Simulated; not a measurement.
A nudged elastic band was laid between two geometries of BF2H + ClH (6 atoms, charge 0, multiplicity 1).

All numbers below come from RKS BLYP-D4/def2-SVP.

```
movable images  : 7
climbing image  : yes
spring          : 5.0 eV/Å²
optimiser       : quadratic models (default)
start path      : through a guess of the saddle point
force threshold : 0.05 eV/Å
iteration limit : 60
end points      : relaxed
```

First end point:

```xyz
6
Properties=species:S:1:pos:R:3
B -0.009 0.382 -0.104
H -0.013 0.710 1.059
F 1.131 0.282 -0.777
F -1.147 0.214 -0.766
Cl 0.084 -2.542 0.990
H 0.082 -1.971 2.158
```

Last end point:

```xyz
6
Properties=species:S:1:pos:R:3
B 0.019 -0.599 -0.543
H 0.001 0.327 2.319
F 1.143 0.090 -0.679
F -1.141 0.030 -0.659
Cl 0.068 -2.334 -0.231
H 0.039 -0.438 2.353
```

Task: What changes between the two ends?

Result: Bonds broken: B1–H2, Cl5–H6. Bonds formed: B1–Cl5, H2–H6. BF2H + ClH becomes BClF2 + H2.

Task: Give the energies along the band, and the barrier.

Result: The run converged. The highest image is number 4 of 0 to 8, 0.97 eV above the first end and 1.57 eV above the last; the last end lies 0.60 eV below the first. A vibrational analysis at the climbing image gives one clearly imaginary mode, 913i cm⁻¹: a first-order saddle point. The orbitals stay closed-shell, which can raise the energy where a bond breaks towards radicals; this wasn't checked here.

```json
{"image": "0", "path coordinate (Å)": "0.00", "energy (eV)": "0.00", "B1–H2 (Å)": "1.21", "Cl5–H6 (Å)": "1.30", "B1–Cl5 (Å)": "3.12"}
{"image": "1", "path coordinate (Å)": "0.46", "energy (eV)": "0.02", "B1–H2 (Å)": "1.21", "Cl5–H6 (Å)": "1.30", "B1–Cl5 (Å)": "3.08"}
{"image": "2", "path coordinate (Å)": "0.92", "energy (eV)": "0.09", "B1–H2 (Å)": "1.21", "Cl5–H6 (Å)": "1.31", "B1–Cl5 (Å)": "2.92"}
{"image": "3", "path coordinate (Å)": "1.38", "energy (eV)": "0.41", "B1–H2 (Å)": "1.23", "Cl5–H6 (Å)": "1.35", "B1–Cl5 (Å)": "2.52"}
{"image": "4", "path coordinate (Å)": "1.84", "energy (eV)": "0.97", "B1–H2 (Å)": "1.35", "Cl5–H6 (Å)": "1.59", "B1–Cl5 (Å)": "2.14"}
{"image": "5", "path coordinate (Å)": "2.33", "energy (eV)": "0.23", "B1–H2 (Å)": "1.70", "Cl5–H6 (Å)": "2.00", "B1–Cl5 (Å)": "1.88"}
{"image": "6", "path coordinate (Å)": "2.81", "energy (eV)": "-0.38", "B1–H2 (Å)": "2.15", "Cl5–H6 (Å)": "2.43", "B1–Cl5 (Å)": "1.78"}
{"image": "7", "path coordinate (Å)": "3.30", "energy (eV)": "-0.57", "B1–H2 (Å)": "2.58", "Cl5–H6 (Å)": "2.86", "B1–Cl5 (Å)": "1.77"}
{"image": "8", "path coordinate (Å)": "3.78", "energy (eV)": "-0.60", "B1–H2 (Å)": "3.01", "Cl5–H6 (Å)": "3.21", "B1–Cl5 (Å)": "1.76"}
```

Task: What is the geometry of the highest image?

Result: 
```xyz
6
Properties=species:S:1:pos:R:3
B 0.011 -0.194 0.088
H 0.007 0.191 1.381
F 1.165 0.130 -0.500
F -1.165 0.064 -0.488
Cl 0.072 -2.255 0.655
H 0.037 -0.859 1.424
```

Task: What are the harmonic wavenumbers there?

Result: 913i, 236, 287, 502, 712, 781, 1041, 1055, 1284, 1410, 1596, 2032 cm⁻¹.

Time of the run: 3.3 min on 1 thread of Arm Neoverse V1 (shared host), peak memory 0.12 GiB.
